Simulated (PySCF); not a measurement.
5-(5-fluoropyrimidin-2-yl)thiophene-2-carbaldehyde (C9H5FN2OS), SMILES c1c(cnc(-c2ccc(s2)C=O)n1)F. Atoms are numbered in the order given.

```xyz
19

O     -1.3559     4.5982     0.0000
C     -0.1894     4.2705     0.0000
C      0.2926     2.8904     0.0000
C      1.6114     2.4609     0.0000
C      1.7241     1.0526     0.0000
C      0.4870     0.4272     0.0000
C      0.2238    -1.0119     0.0000
N      1.2841    -1.8366     0.0000
C      1.0443    -3.1430     0.0000
C     -0.2624    -3.6320     0.0000
F     -0.5030    -4.9421     0.0000
C     -1.3081    -2.7095     0.0000
N     -1.0606    -1.4044     0.0000
S     -0.8264     1.5601     0.0000
H      0.6344     5.0305     0.0000
H      2.4578     3.1501     0.0000
H      2.6558     0.4883     0.0000
H      1.8947    -3.8342     0.0000
H     -2.3503    -3.0480     0.0000
```

Coordinates come from a B3LYP-D3(BJ)/def2-SVP optimisation. Other conformers were not sampled.

Method: PySCF with M06-2X/def2-SVP.

ESP charges are fitted to the potential on shells at 1.4 to 2.0 van der Waals radii. Atomic charges (e):

```json
[
 {"atom": "O1", "IAO": "-0.39", "Mulliken": "-0.23", "meta-Löwdin": "-0.38", "Löwdin": "-0.15", "ESP fit": "-0.39"},
 {"atom": "C2", "IAO": "0.25", "Mulliken": "0.22", "meta-Löwdin": "0.26", "Löwdin": "0.09", "ESP fit": "0.30"},
 {"atom": "C3", "IAO": "-0.20", "Mulliken": "-0.21", "meta-Löwdin": "-0.15", "Löwdin": "-0.24", "ESP fit": "___"},
 {"atom": "C4", "IAO": "-0.15", "Mulliken": "0.02", "meta-Löwdin": "-0.11", "Löwdin": "-0.04", "ESP fit": "___"},
 {"atom": "C5", "IAO": "-0.16", "Mulliken": "-0.01", "meta-Löwdin": "-0.12", "Löwdin": "-0.04", "ESP fit": "___"},
 {"atom": "C6", "IAO": "-0.14", "Mulliken": "-0.09", "meta-Löwdin": "-0.10", "Löwdin": "-0.18", "ESP fit": "-0.54"},
 {"atom": "C7", "IAO": "0.23", "Mulliken": "0.01", "meta-Löwdin": "0.21", "Löwdin": "0.02", "ESP fit": "1.03"},
 {"atom": "N8", "IAO": "-0.28", "Mulliken": "-0.13", "meta-Löwdin": "-0.26", "Löwdin": "-0.08", "ESP fit": "-0.66"},
 {"atom": "C9", "IAO": "-0.01", "Mulliken": "0.04", "meta-Löwdin": "0.02", "Löwdin": "0.03", "ESP fit": "___"},
 {"atom": "C10", "IAO": "0.24", "Mulliken": "0.22", "meta-Löwdin": "0.24", "Löwdin": "0.04", "ESP fit": "0.01"},
 {"atom": "F11", "IAO": "-0.25", "Mulliken": "-0.21", "meta-Löwdin": "-0.25", "Löwdin": "-0.06", "ESP fit": "-0.15"},
 {"atom": "C12", "IAO": "-0.01", "Mulliken": "0.04", "meta-Löwdin": "0.02", "Löwdin": "0.03", "ESP fit": "___"},
 {"atom": "N13", "IAO": "-0.28", "Mulliken": "-0.14", "meta-Löwdin": "-0.26", "Löwdin": "-0.09", "ESP fit": "-0.57"},
 {"atom": "S14", "IAO": "0.39", "Mulliken": "0.24", "meta-Löwdin": "0.31", "Löwdin": "0.51", "ESP fit": "___"},
 {"atom": "H15", "IAO": "0.10", "Mulliken": "0.02", "meta-Löwdin": "0.07", "Löwdin": "0.01", "ESP fit": "___"},
 {"atom": "H16", "IAO": "0.16", "Mulliken": "0.04", "meta-Löwdin": "0.12", "Löwdin": "0.04", "ESP fit": "___"},
 {"atom": "H17", "IAO": "0.17", "Mulliken": "0.04", "meta-Löwdin": "0.13", "Löwdin": "0.04", "ESP fit": "___"},
 {"atom": "H18", "IAO": "0.17", "Mulliken": "0.06", "meta-Löwdin": "0.13", "Löwdin": "0.04", "ESP fit": "0.13"},
 {"atom": "H19", "IAO": "0.17", "Mulliken": "0.07", "meta-Löwdin": "0.13", "Löwdin": "0.05", "ESP fit": "0.14"}
]
```

Problem. Fill in the missing entries. (Estimate from the structure and the level; the computed values follow.)

Solution. 
- C3, ESP fit: 0.14
- C4, ESP fit: -0.43
- C5, ESP fit: 0.17
- C9, ESP fit: 0.22
- C12, ESP fit: 0.16
- S14, ESP fit: 0.09
- H15, ESP fit: 0.04
- H16, ESP fit: 0.21
- H17, ESP fit: 0.11

Computed Mayer and Wiberg (Löwdin basis) orders of the bonds:
| bond | Mayer | Wiberg |
|---|---|---|
| O1–C2 | 2.12 | 2.28 |
| C2–C3 | 1.00 | 1.16 |
| C3–C4 | 1.47 | 1.53 |
| C4–C5 | 1.28 | 1.36 |
| C5–C6 | 1.53 | 1.53 |
| C6–C7 | 1.03 | 1.11 |
| C7–N8 | 1.56 | 1.53 |
| N8–C9 | 1.51 | 1.62 |
| C9–C10 | 1.34 | 1.42 |
| C10–F11 | 1.05 | 1.28 |
| C10–C12 | 1.34 | 1.42 |
| C7–N13 | 1.57 | 1.54 |
| C12–N13 | 1.51 | 1.61 |
| C3–S14 | 1.12 | 1.27 |
| C6–S14 | 1.17 | 1.30 |
| C2–H15 | 0.96 | 0.92 |
| C4–H16 | 0.99 | 0.93 |
| C5–H17 | 0.99 | 0.93 |
| C9–H18 | 0.97 | 0.93 |
| C12–H19 | 0.97 | 0.93 |
